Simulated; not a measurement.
Reaction (cleavage of the B–Si bond): `B[Si@@H]1C[C@H]1F` + HBr → `BBr` + `FC1C[SiH2]1`

Program: an electronic-structure code. Geometries: PBE0-D4/def2-TZVP. ΔE: electronic, gas phase. CBS: MP2 limit from def2 TZ/QZ plus the TZ coupled-cluster correction, frozen cores. DFT in def2-TZVPP. For Br outer-core shells are correlated without core-valence functions, which leaves a few kJ/mol of doubt a bond. Scalar relativity is left out up to krypton.

```csv
level,ΔE (kJ/mol)
PBE-D4,-66.6
PBE0-D4,-77.1
```

Question: What does CCSD(T)/CBS give? (Estimate.)

Answer: The calculation gave: -88.0 kJ/mol. The listed levels differ from it by 21.4, 10.9 kJ/mol.

Largest T1 diagnostic among the species: 0.017.

From PBE to PBE0 (25 % exact exchange), in def2-TZVPP and without D4, ΔE moves by −10.3 kJ/mol. In def2-TZVPP, CCSD(T) changes the Hartree–Fock value by +22.6 kJ/mol (the triples alone add +4.2 kJ/mol) and MP2 changes it by +14.6 kJ/mol.

CCSD(T)/CBS has its own doubt, a few kJ/mol and more with outer-core shells, so smaller differences from it don't rank the levels.

Wall-clock times of runs on species here (2 to 11 atoms): PBE-D4/def2-TZVPP single point (4 runs), 0.55 to 2.9 s each; CCSD(T)/def2-TZVPP single point (4 runs), 0.89 s to 2.3 min each. They ran on 2 to 4 threads of AMD EPYC 7R13 or Arm Neoverse V1 (where recorded). Some hosts were shared, and the program was a development build.
